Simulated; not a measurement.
```yaml
crystal:
  periodic: [false, false, false]
  atoms:
    - {symbol: C, position_ang: [-1.826825, 1.645929, 0.335947]}
    - {symbol: O, position_ang: [-0.752275, 0.921267, -0.165646]}
    - {symbol: Y, position_ang: [0.894792, 0.038361, -0.851985]}
    - {symbol: C, position_ang: [1.254388, -2.069591, 0.114739]}
    - {symbol: Cl, position_ang: [2.863134, 1.243604, -1.777101]}
    - {symbol: H, position_ang: [-1.806297, 2.684074, -0.016945]}
    - {symbol: H, position_ang: [-1.811361, 1.660737, 1.431976]}
    - {symbol: H, position_ang: [-2.778232, 1.200296, 0.022083]}
    - {symbol: H, position_ang: [1.426147, -1.985719, 1.197242]}
    - {symbol: H, position_ang: [2.133581, -2.584148, -0.294941]}
    - {symbol: H, position_ang: [0.402948, -2.754821, 0.004630]}
basis:
  gaussian: {orbitals: def2-TZVPP}
magnetization: {spin_polarized: true, initial_magnetization: 1}
hamiltonian: {xc: {name: r2SCANh}}
accuracy: high
output: {forces: true}
```

```sh
$ dft run in.yaml --threads 4 --pin off --events-out ev --progress --plain --max-ram 10444MiB
```

Shortened log:

```
Error: a molecule whose nuclei and cores have a total charge of 54 cannot have a net charge of 0 together with 1 unpaired electrons
```

(1) What is wrong with this run?

Answers

(1) The number of unpaired electrons doesn't fit the electron count. The input was rejected before any iteration.
